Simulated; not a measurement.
All-electron atom: Pm II in [Kr] 4d10 4f5 5p6 6s1 6p2 (not the ground configuration).

Calculated with a radial shooting solver on a logarithmic mesh with Libxc functionals: Dirac Kohn-Sham, PBE, spin-unpolarised, spherical densities, finite nucleus; open shells fill j = l - 1/2 first; Fermi nuclear charge, rms radius 4.962 fm.

Energy parts (hartree):
total: -10022.9270
kinetic: 10836.4174
electron-nucleus: -24482.5943
Hartree: 3852.1677
exchange-correlation: -228.9179

Orbitals (lengths in bohr, moments of r in powers of bohr; r(max) is where P^2 peaks; r(90%) holds 90 % of the orbital's charge):
| orbital | occ. | eigenvalue (hartree) | r(max) | r(90%) | <1/r> | <r^2> |
|---|---|---|---|---|---|---|
| 1s1/2 | 2 | -1653.536 | 0.01479 | 0.0419 | 67.42 | 0.0007317 |
| 2s1/2 | 2 | -269.3297 | 0.08396 | 0.153 | 15.99 | 0.01150 |
| 2p1/2 | 2 | -255.1030 | 0.06370 | 0.136 | 15.97 | 0.008389 |
| 2p3/2 | 4 | -234.5133 | 0.06924 | 0.144 | 14.30 | 0.009636 |
| 3s1/2 | 2 | -59.27351 | 0.2388 | 0.382 | 5.804 | 0.07744 |
| 3p1/2 | 2 | -53.17130 | 0.2258 | 0.375 | 5.719 | 0.07253 |
| 3p3/2 | 4 | -49.03043 | 0.2376 | 0.393 | 5.297 | 0.07981 |
| 3d3/2 | 4 | -38.42302 | 0.1898 | 0.366 | 5.169 | 0.06446 |
| 3d5/2 | 6 | -37.52545 | 0.1932 | 0.371 | 5.063 | 0.06651 |
| 4s1/2 | 2 | -12.35541 | 0.5526 | 0.853 | 2.412 | 0.3973 |
| 4p1/2 | 2 | -10.03407 | 0.5592 | 0.886 | 2.307 | 0.4214 |
| 4p3/2 | 4 | -9.13260 | 0.5846 | 0.927 | 2.166 | 0.4615 |
| 4d3/2 | 4 | -5.31372 | 0.5985 | 1.03 | 1.946 | 0.5405 |
| 4d5/2 | 6 | -5.15350 | 0.6068 | 1.04 | 1.911 | 0.5566 |
| 5p1/2 | 2 | -1.53531 | 1.385 | 2.25 | 0.8490 | 2.717 |
| 5p3/2 | 4 | -1.39873 | 1.452 | 2.36 | 0.8024 | 2.991 |
| 4f5/2 | 5 | -0.77578 | 0.6329 | 1.62 | 1.374 | 1.163 |
| 4f7/2 | 0 | -0.75713 | 0.6378 | 1.64 | 1.360 | 1.189 |
| 6s1/2 | 1 | -0.44510 | 3.130 | 4.90 | 0.3704 | 13.20 |
| 6p1/2 | 2 | -0.30441 | 3.654 | 5.80 | 0.3121 | 18.33 |
| 6p3/2 | 0 | -0.28576 | 3.809 | 6.04 | 0.2989 | 19.87 |

The highest occupied level is 6p1/2 at -8.283 eV. The configuration is held as typed, so some empty levels lie below it. The density falls to 0.001 e/bohr^3 at r = 5.38 bohr. The electron density at the nucleus is 4.923e+05 e/bohr^3.

Timing: the calculation behind this took 0.17 s (wall time) on one thread (processor not recorded).
